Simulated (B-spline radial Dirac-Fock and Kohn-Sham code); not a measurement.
## Photoemission from Fm at 2000 eV, detector at θ = 30°, φ = 0°

System: the Fm atom, configuration 1s2 2s2 2p6 3s2 3p6 3d10 4s2 4p6 4d10 4f14 5s2 5p6 5d10 5f12 6s2 6p6 7s2. Model: Dirac-Hartree-Slater photoionisation with a Latter tail; cross sections with all multipoles, angular parameters from the dipole term and its interference with E2. Program: a radial atomic solver. Thresholds are orbital energies of the model. For linearly polarised light dσ/dΩ = σ/(4π) [1 + β P₂(cos θ) + (δ + γ cos²θ) sin θ cos φ], with θ from the polarisation vector and φ the angle between the beam and the projection of the electron momentum on the plane normal to the polarisation. The dipole factor is 1 + βP₂ and the non-dipole term is the rest of the bracket. Open shells are filled statistically over j.

Input of the calculation (task.json; shells as n, l, electrons):

```json
{"items": [{
  "Z": 100,
  "q": 0,
  "cfg": [[1, 0, 2], [2, 0, 2], [2, 1, 6], [3, 0, 2], [3, 1, 6], [3, 2, 10], [4, 0, 2], [4, 1, 6], [4, 2, 10], [4, 3, 14], [5, 0, 2], [5, 1, 6], [5, 2, 10], [5, 3, 12], [6, 0, 2], [6, 1, 6], [7, 0, 2]],
  "A": 257,
  "rrms": 5.8852,
  "do": "xps",
  "hv": [52.9, 54.5, 60, 80, 86.2, 88.3, 90.3, 92.1, 128.0, 143.0, 182.0, 195.0, 200, 206.0, 414.0, 459.0, 524.0, 1080.0, 2000, 4930.0, 5414.7, 7530.0, 7660.0, 9251.7, 10100.0, 12000, 12200.0, 13700.0, 13800.0, 15000]
}]}
```

Run with: `python xray2_run.py task.json out`

```
subshell  threshold (eV)  σ (kb)     β     γ       δ  dipole factor  non-dipole term  dσ/dΩ (kb/sr)
      4s          1925.9    18.1  1.10  1.03   0.019          1.690           +0.398           3.00
   4p1/2          1739.4    14.6  0.14  0.08   0.260          1.089           +0.160           1.45
   4p3/2          1359.2    82.4  0.76  0.39   0.080          1.476           +0.187           10.9
   4d3/2          1061.4     120  0.64  0.17   0.046          1.397           +0.086           14.2
   4d5/2           993.5     181  1.00  0.14   0.027          1.623           +0.064           24.3
   4f5/2           599.6     210  0.95  0.03   0.059          1.592           +0.042           27.3
   4f7/2           580.6     265  0.97  0.05   0.061          1.605           +0.048           34.8
      5s           445.9    7.34  1.41  0.79   0.002          1.881           +0.296           1.27
   5p1/2           367.9    6.59  1.32  0.77  -0.014          1.825           +0.281           1.10
   5p3/2           268.7    24.9  1.27  0.32  -0.002          1.793           +0.121           3.78
   5d3/2           153.4    27.5  1.08  0.04  -0.001          1.675           +0.014           3.69
   5d5/2           138.6    39.6  1.33  0.00   0.002          1.833           -0.001           5.78
   5f5/2           11.57    17.8  1.11  0.12   0.058          1.694           +0.073           2.51
   5f7/2            9.40    21.8  1.11  0.13   0.059          1.696           +0.079           3.08
      6s           64.30    1.63  1.47  0.73   0.000          1.916           +0.272          0.284
   6p1/2           40.70    1.25  1.42  0.68  -0.021          1.890           +0.244          0.213
   6p3/2           25.15    3.70  1.33  0.28  -0.007          1.832           +0.103          0.569
      7s            5.63   0.123  1.47  0.72   0.000          1.920           +0.268         0.0214
```
